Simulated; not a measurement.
Values are calculated unless marked as measured or tabulated.
Correlation energies from several functionals, in hartree. Species: H 1s1; Rb+ [Kr]; Be [He] 2s2; Bi [Hg] 6p3; Eu+ [Xe] 4f7 6s1. Code: a radial shooting solver on a logarithmic mesh with Libxc functionals. Model: non-relativistic Kohn-Sham, r2SCAN, spin-polarised, spherical densities, point nucleus; meta-GGA in the generalised Kohn-Sham scheme. Every spin shell is full or empty, so the densities are truly spherical. Functionals are evaluated on that one density, not self-consistently.

| functional | H | Rb+ | Be | Bi | Eu+ |
|---|---|---|---|---|---|
| PW92 | -0.022090 | -3.3273 | -0.22430 | -8.6281 | -6.1349 |
| VWN5 | -0.022049 | -3.3422 | -0.22504 | -8.6633 | -6.1613 |
| PZ | -0.022232 | -3.3253 | -0.22402 | -8.6343 | -6.1275 |
| Wigner | 0 | -1.9188 | -0.18361 | -4.4162 | -3.2306 |
| Chachiyo | -0.022113 | -3.2797 | -0.21911 | -8.5336 | -6.0523 |
| PBE | -0.0058248 | -1.7938 | -0.085823 | -5.0937 | -3.5006 |
| PBEsol | -0.0077917 | -2.0467 | -0.10472 | -5.6986 | -3.9428 |
| LYP | 0 | -1.7730 | -0.094765 | -4.4763 | -3.2177 |
| PW91 | -0.0064440 | -1.9452 | -0.094536 | -5.4625 | -3.7730 |
| AM05 | -0.019313 | -3.0773 | -0.19653 | -8.1369 | -5.7470 |
| TPSS | 0 | -1.7973 | -0.087199 | -5.0894 | -3.5003 |
| revTPSS | 0 | -1.8234 | -0.092748 | -5.1330 | -3.5359 |
| r2SCAN | 0 | -1.7974 | -0.083186 | -5.1371 | -3.5527 |
| Tao-Mo | 0 | -1.7153 | -0.064501 | -4.9783 | -3.4045 |

Timing: 5 timed runs behind this took 0.05 to 0.32 s of wall time each (median 0.15 s), on one thread (processor not recorded).
